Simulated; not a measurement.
Consider the redistribution: `O[SiH2][SiH](O)F` + `OC(F)[O][GeH3]` → `O[SiH2][O][GeH3]` + `O[C@@H](F)[Si@H](O)F`.

Computed with an electronic-structure code on PBE0-D4/def2-TZVP structures; ΔE is electronic, products minus reactants. CBS: MP2 limit from def2 TZ/QZ plus the TZ coupled-cluster correction, frozen cores. DFT in def2-TZVPP. For Ge outer-core shells are correlated without core-valence functions, which leaves a few kJ/mol of doubt a bond. Scalar relativity is left out up to krypton. Each species was taken in one conformer, which may not be the lowest.

Question: Is it downhill or uphill in electronic energy at CCSD(T)/CBS, and by how much? (Best estimate.)

Answer: The calculation gave: Downhill: ΔE = -137.1 kJ/mol.

Question: What do these levels give: PBE-D4, r2SCAN-D4, ωB97X-V, ωB97M-V, B2PLYP, PBE, HF/def2-TZVPP, MP2/def2-TZVPP, MP2/def2-QZVPP, SCS-MP2/def2-QZVPP, HF/CBS(def2), MP2/CBS(def2)? (Best estimate.)

Answer: the program gave: PBE-D4 -111.8, r2SCAN-D4 -126.2, ωB97X-V -125.1, ωB97M-V -134.6, B2PLYP -137.0, PBE -112.0, HF/def2-TZVPP -140.3, MP2/def2-TZVPP -142.3, MP2/def2-QZVPP -145.5, SCS-MP2/def2-QZVPP -146.2, HF/CBS(def2) -143.7, MP2/CBS(def2) -146.1 kJ/mol.

Largest T1 diagnostic among the species: 0.012.

From PBE to PBE0 (25 % exact exchange), in def2-TZVPP and without D4, ΔE moves by −4.8 kJ/mol.

Wall-clock times of runs on species here (10 atoms): PBE-D4/def2-TZVPP single point (4 runs), 1.6 to 2.5 s each; CCSD(T)/def2-TZVPP single point (4 runs), 75 s to 4.3 min each. They ran on 4 threads of Arm Neoverse V1 or Intel Xeon Platinum 8375C (where recorded). Some hosts were shared with other jobs. The program was a development build.
